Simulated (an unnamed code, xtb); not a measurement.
**Ligand exchange: C3H6S + Se(CH3)(SiH3) → C2H6SSi + Se(CH3)2**

Species: C3H6S ((methylthio)ethene) `C=CSC`, singlet; Se(CH3)(SiH3), singlet; C2H6SSi `C=CS[SiH3]`, singlet; Se(CH3)2 (dimethyl selenide), singlet. The partners trade CH3 for SiH3: S–CH3 and Se–SiH3 bonds give way to S–SiH3 and Se–CH3.

Shapes, held fixed at every level: PBE0-D4/def2-TZVP. Flexible molecules stand in one conformer, not always the lowest. Programs: unnamed code, xtb 6.7.1. The zero-point and thermal change to 298 K, harmonic and unscaled (PBE0-D4/def2-TZVP), is -0.6 kJ/mol.

```
                level                   kind  ΔH(298 K) (kJ/mol)  less CCSD(T)/def2-TZVPP
             GFN2-xTB         semi-empirical                +2.6                     +4.6
        HF/def2-TZVPP           Hartree–Fock                +1.9                     +3.9
    PBE-D4/def2-TZVPP                    GGA                +4.4                     +6.4
  B3LYP-D4/def2-TZVPP          global hybrid                +2.1                     +4.1
   PBE0-D4/def2-TZVPP          global hybrid                +4.3                     +6.3
r2SCAN0-D4/def2-TZVPP          global hybrid                +4.4                     +6.4
         MP2/def2-SVP    perturbation theory                +2.9                     +4.9
   CCSD(T)/def2-TZVPP  coupled cluster or CI                -2.0                      0.0
```

The highest level, CCSD(T)/def2-TZVPP, gives ΔH(298 K) = -2.0 kJ/mol; the levels span -2.0 to +4.4. That is about zero within the method's error. They disagree on the sign: 7 of 8 are positive. The column of differences is taken from that level and isn't an error. No measured value is set beside it here. Relativity is left out for Se. Outer-core shells of Se are correlated, in sets that cover them unevenly. CCSD(T)/def2-TZVPP lies outside the range of all other levels here, so it shouldn't be taken on trust.

Timing: PBE0-D4/def2-TZVP vibrational analysis in the unnamed code (4 runs, 9 to 10 atoms), 72 s to 4 min each on 2 threads. Some hosts were shared with other jobs. The unnamed code was a development build.
